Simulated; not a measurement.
Consider the cleavage of the B–P bond: `C#CBP` + `C=N` → `C#CBN=C` + PH₃.

Gas-phase electronic energies from the program, PBE0-D4/def2-TZVP geometries. CCSD(T)/CBS is the MP2 limit (def2-TZVPP, def2-QZVPP) plus CCSD(T) − MP2 in def2-TZVPP, frozen cores. This one scheme is used for every species. Functionals use def2-TZVPP. Each species was taken in one conformer, which may not be the lowest.

```tsv
level	ΔE (kJ/mol)	difference from CCSD(T)/CBS
PBE-D4	-81.5	-6.0
revPBE-D4	-77.5	-2.0
BLYP-D4	-87.3	-11.8
ωB97X-V	-77.7	-2.2
PBE-QIDH	-76.5	-1.0
revPBE	-78.3	-2.8
PBE0	-79.3	-3.8
RPA@PBE/def2-TZVPP	-72.2	3.3
CCSD/def2-SVP	-92.4	-16.9
HF/CBS(def2)	-76.4	-0.9
CCSD(T)/CBS	-75.5	0
```

Largest T1 diagnostic among the species: 0.017.

Leaving LDA and LC-ωPBE aside and taking each functional with its dispersion term where it has one, the values, not all of them listed here, spread over 13.4 kJ/mol, from CAM-B3LYP-D4 to B97M-V. LDA lies −14.2 kJ/mol from PBE without D4. At CCSD(T), def2-SVP lies −17.3 kJ/mol from the extrapolated value and def2-TZVPP −1.0 kJ/mol.

CCSD(T)/CBS has its own doubt, a few kJ/mol and more with outer-core shells, so smaller differences from it don't rank the levels.

Wall-clock times of runs on species here (4 to 9 atoms): CCSD(T)/def2-SVP single point (4 runs), 0.2 to 8.5 s each; PBE0-D4/def2-TZVP vibrational analysis (4 runs), 8.5 s to 3.9 min each. They ran on 2 threads of Arm Neoverse V1 or Intel Xeon at 2.7 GHz (where recorded). Some hosts were shared, and the program was a development build.
